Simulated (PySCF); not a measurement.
A series of related molecules.

All values: PBE0/pcSseg-1 (PySCF) at GFN2-xTB geometries, gas phase, one conformer each.

Question: Rank by LUMO energy, highest first.
A. `CC[C@@H]1C[C@@H](C#N)[C@H]1[SiH2]F`
B. `CC[C@@H]1C[C@@H](C#N)[C@H]1F`
C. `CC[C@@H]1C=C(C#N)[C@H]1F`
D. `[Si@@H]1(CC)C[C@@H]([C@@H]1F)C#N`

Answer: B (0.47 eV), A (0.06 eV), D (-0.18 eV), C (-1.79 eV).

Question: Rank by the highest Hirshfeld charge on any atom, lowest value first.
A. `C[C@@H](N)[C@@H]1C[C@H](C#N)[C@H]1F`
B. `CC[C@@H]1C(=O)[C@@H](C#N)[C@@H]1F`
C. `CC[C@@H]1C[C@H](C#N)[Si@H]1F`
D. `CC[C@@H]1OC[C@@H](C#N)[C@H]1F`
E. `CC[Si@@H]1C[C@H](C#N)[C@@H]1F`
F. `CC[C@@H]1C[C@@H](C#N)[C@H]1[SiH2]F`

Answer: D (+0.077 e), A (+0.107 e), B (+0.182 e), E (+0.380 e), F (+0.420 e), C (+0.479 e).

Question: Rank by dipole moment, highest first.
A. `[CH3:1][NH:2][CH2:3][C@@H:4]1[CH2:5][C@H:6]([C:7]#[N:8])[C@H:9]1[F:10]` with C1–N2–C3–C4 -178°, N2–C3–C4–C5 -78°, C3–C4–C5–C6 -132°, C4–C5–C6–C7 130°, C5–C6–C9–F10 -130°, C3–C4–C9–C6 133°
B. `[CH3:1][CH2:2][Si@@H:3]1[CH2:4][C@H:5]([C:6]#[N:7])[C@@H:8]1[F:9]` with C1–C2–Si3–C4 -84°, C2–Si3–C4–C5 -121°, Si3–C4–C5–C6 135°, C4–C5–C8–F9 103°, C2–Si3–C8–C5 125°
C. `[CH3:1][C@@H:2]([NH2:3])[C@@H:4]1[CH2:5][C@H:6]([C:7]#[N:8])[C@H:9]1[F:10]` with C1–C2–N3–H 61° and -179°, C1–C2–C4–C5 174°, C2–C4–C5–C6 -132°, C4–C5–C6–C7 130°, C5–C6–C9–F10 -130°, C2–C4–C9–C6 132°
D. `[CH3:1][CH2:2][C@@H:3]1[C:4](=[O:5])[C@@H:6]([C:7]#[N:8])[C@@H:9]1[F:10]` with C1–C2–C3–C4 -73°
E. `[CH3:1][CH2:2][C@@H:3]1[CH2:4][C@H:5]([C:6]#[N:7])[CH2:8][C@@H:9]1[F:10]` with C1–C2–C3–C4 -69°, C2–C3–C4–C5 -165°, C3–C4–C5–C6 158°, C4–C5–C8–C9 -18°, C5–C8–C9–F10 111°
F. `[CH3:1][CH2:2][C@@H:3]1[CH2:4][C@@H:5]([C:6]#[N:7])[C@H:8]1[F:9]` with C1–C2–C3–C4 176°, C2–C3–C4–C5 -134°, C3–C4–C5–C6 -101°, C4–C5–C8–F9 -133°, C2–C3–C8–C5 135°

Answer: B (5.51 D), F (5.25 D), E (4.73 D), D (4.30 D), C (3.92 D), A (3.71 D).

All values together:

| SMILES | change | formula | μ (D) | HOMO (eV) | LUMO (eV) | lowest IAO charge (e) | highest IAO charge (e) | lowest Hirshfeld charge (e) | highest Hirshfeld charge (e) |
| --- | --- | --- | --- | --- | --- | --- | --- | --- | --- |
| CC[C@@H]1C[C@@H](C#N)[C@H]1F | parent | C7H10FN | 5.25 | -8.81 | 0.47 | -0.419 (C) | +0.187 (C) | -0.227 (N) | +0.078 (C) |
| CNC[C@@H]1C[C@H](C#N)[C@H]1F | NH inserted into a C-C bond | C7H11FN2 | 3.71 | -6.82 | 0.46 | -0.409 (N) | +0.235 (H) | -0.230 (N) | +0.106 (H) |
| CC[Si@@H]1C[C@H](C#N)[C@@H]1F | C replaced by Si | C6H10FNSi | 5.51 | -8.08 | -0.18 | -0.539 (C) | +0.877 (Si) | -0.230 (N) | +0.380 (Si) |
| CC[C@@H]1C(=O)[C@@H](C#N)[C@@H]1F | CH2 replaced by C=O | C7H8FNO | 4.30 | -7.99 | -1.72 | -0.421 (C) | +0.404 (C) | -0.215 (N) | +0.182 (C) |
| CC[C@@H]1C[C@H](C#N)C[C@@H]1F | CH2 inserted into a C-C bond | C8H12FN | 4.73 | -9.07 | 0.52 | -0.417 (C) | +0.176 (C) | -0.235 (N) | +0.085 (C) |
| CCO[C@@H]1C[C@H](C#N)[C@H]1F | O inserted into a C-C bond | C7H10FNO | 4.28 | -7.84 | 0.50 | -0.423 (C) | +0.187 (H) | -0.228 (N) | +0.082 (C) |
| C[C@@H](N)[C@@H]1C[C@H](C#N)[C@H]1F | H on C replaced by NH2 | C7H11FN2 | 3.92 | -7.16 | 0.40 | -0.572 (N) | +0.241 (H) | -0.232 (N) | +0.107 (H) |
| CC[C@@H]1OC[C@@H](C#N)[C@H]1F | O inserted into a C-C bond | C7H10FNO | 4.21 | -8.21 | 0.48 | -0.420 (C) | +0.183 (H) | -0.219 (N) | +0.077 (C) |
| CC[C@@H]1C[C@H](C#N)[Si@H]1F | C replaced by Si | C6H10FNSi | 4.24 | -8.18 | -0.13 | -0.520 (F) | +1.221 (Si) | -0.249 (N) | +0.479 (Si) |
| CC[C@@H]1C=C(C#N)[C@H]1F | C-C bond made double | C7H8FN | 5.15 | -8.18 | -1.79 | -0.418 (C) | +0.189 (C) | -0.206 (N) | +0.073 (C/H) |
| C[C@@H]1C[C@@H](C#N)[C@H]1F | terminal C group replaced by H | C6H8FN | 5.21 | -8.88 | 0.45 | -0.423 (C) | +0.190 (C) | -0.227 (N) | +0.078 (C) |
| CC[C@@H]1C[C@@H](C#N)[C@H]1[SiH2]F | SiH2 inserted into a C-F bond | C7H12FNSi | 3.78 | -8.50 | 0.06 | -0.545 (F) | +1.086 (Si) | -0.225 (N) | +0.420 (Si) |

Conformers: `[CH3:1][CH2:2][C@@H:3]1[CH2:4][C@@H:5]([C:6]#[N:7])[C@H:8]1[F:9]` with C1–C2–C3–C4 176°, C2–C3–C4–C5 -134°, C3–C4–C5–C6 -101°, C4–C5–C8–F9 -133°, C2–C3–C8–C5 135°; `[CH3:1][NH:2][CH2:3][C@@H:4]1[CH2:5][C@H:6]([C:7]#[N:8])[C@H:9]1[F:10]` with C1–N2–C3–C4 -178°, N2–C3–C4–C5 -78°, C3–C4–C5–C6 -132°, C4–C5–C6–C7 130°, C5–C6–C9–F10 -130°, C3–C4–C9–C6 133°; `[CH3:1][CH2:2][Si@@H:3]1[CH2:4][C@H:5]([C:6]#[N:7])[C@@H:8]1[F:9]` with C1–C2–Si3–C4 -84°, C2–Si3–C4–C5 -121°, Si3–C4–C5–C6 135°, C4–C5–C8–F9 103°, C2–Si3–C8–C5 125°; `[CH3:1][CH2:2][C@@H:3]1[C:4](=[O:5])[C@@H:6]([C:7]#[N:8])[C@@H:9]1[F:10]` with C1–C2–C3–C4 -73°; `[CH3:1][CH2:2][C@@H:3]1[CH2:4][C@H:5]([C:6]#[N:7])[CH2:8][C@@H:9]1[F:10]` with C1–C2–C3–C4 -69°, C2–C3–C4–C5 -165°, C3–C4–C5–C6 158°, C4–C5–C8–C9 -18°, C5–C8–C9–F10 111°; `[CH3:1][CH2:2][O:3][C@@H:4]1[CH2:5][C@H:6]([C:7]#[N:8])[C@H:9]1[F:10]` with C1–C2–O3–C4 179°, C2–O3–C4–C5 180°, O3–C4–C5–C6 -132°, C4–C5–C6–C7 132°, C5–C6–C9–F10 -131°, O3–C4–C9–C6 129°; `[CH3:1][C@@H:2]([NH2:3])[C@@H:4]1[CH2:5][C@H:6]([C:7]#[N:8])[C@H:9]1[F:10]` with C1–C2–N3–H 61° and -179°, C1–C2–C4–C5 174°, C2–C4–C5–C6 -132°, C4–C5–C6–C7 130°, C5–C6–C9–F10 -130°, C2–C4–C9–C6 132°; `[CH3:1][CH2:2][C@@H:3]1[O:4][CH2:5][C@@H:6]([C:7]#[N:8])[C@H:9]1[F:10]` with C1–C2–C3–O4 -63°, C2–C3–O4–C5 -154°, C3–O4–C5–C6 42°, O4–C5–C6–C7 -159°, C5–C6–C9–F10 -101°; `[CH3:1][CH2:2][C@@H:3]1[CH2:4][C@H:5]([C:6]#[N:7])[Si@H:8]1[F:9]` with C1–C2–C3–C4 -67°, C2–C3–C4–C5 -135°, C3–C4–C5–C6 132°, C4–C5–Si8–F9 -122°, C2–C3–Si8–C5 129°; `[CH3:1][CH2:2][C@@H:3]1[CH:4]=[C:5]([C:6]#[N:7])[C@H:8]1[F:9]` with C1–C2–C3–C4 173°; `[CH3:1][C@@H:2]1[CH2:3][C@@H:4]([C:5]#[N:6])[C@H:7]1[F:8]` with C1–C2–C3–C4 -134°, C2–C3–C4–C5 -102°, C3–C4–C7–F8 -132°, C1–C2–C7–C4 134°; `[CH3:1][CH2:2][C@@H:3]1[CH2:4][C@@H:5]([C:6]#[N:7])[C@H:8]1[SiH2:9][F:10]` with C1–C2–C3–C4 -71°, C5–C8–Si9–F10 -175°, C2–C3–C4–C5 -129°, C3–C4–C5–C6 -107°, C4–C5–C8–Si9 -131°, C2–C3–C8–C5 129°.

Question: Give the shifts from the parent, `CC[C@@H]1C[C@@H](C#N)[C@H]1F`.

Answer: 
```csv
SMILES,change in μ (D),change in HOMO (eV),change in LUMO (eV)
CNC[C@@H]1C[C@H](C#N)[C@H]1F,-1.54,+1.99,-0.01
CC[Si@@H]1C[C@H](C#N)[C@@H]1F,+0.26,+0.73,-0.65
CC[C@@H]1C(=O)[C@@H](C#N)[C@@H]1F,-0.95,+0.82,-2.19
CC[C@@H]1C[C@H](C#N)C[C@@H]1F,-0.52,-0.26,+0.05
CCO[C@@H]1C[C@H](C#N)[C@H]1F,-0.97,+0.97,+0.03
C[C@@H](N)[C@@H]1C[C@H](C#N)[C@H]1F,-1.33,+1.65,-0.07
CC[C@@H]1OC[C@@H](C#N)[C@H]1F,-1.04,+0.60,+0.01
CC[C@@H]1C[C@H](C#N)[Si@H]1F,-1.01,+0.63,-0.60
CC[C@@H]1C=C(C#N)[C@H]1F,-0.10,+0.63,-2.26
C[C@@H]1C[C@@H](C#N)[C@H]1F,-0.04,-0.07,-0.02
CC[C@@H]1C[C@@H](C#N)[C@H]1[SiH2]F,-1.47,+0.31,-0.41
```

Time and hardware: 12 timed runs behind this (PBE0/pcSseg-1 NMR shielding; inputs of 16 to 22 atoms) needed 24 to 56 s of wall time each (median 39 s), on one thread of Arm Neoverse V1 or Arm Neoverse V2. The hosts were shared with other jobs.
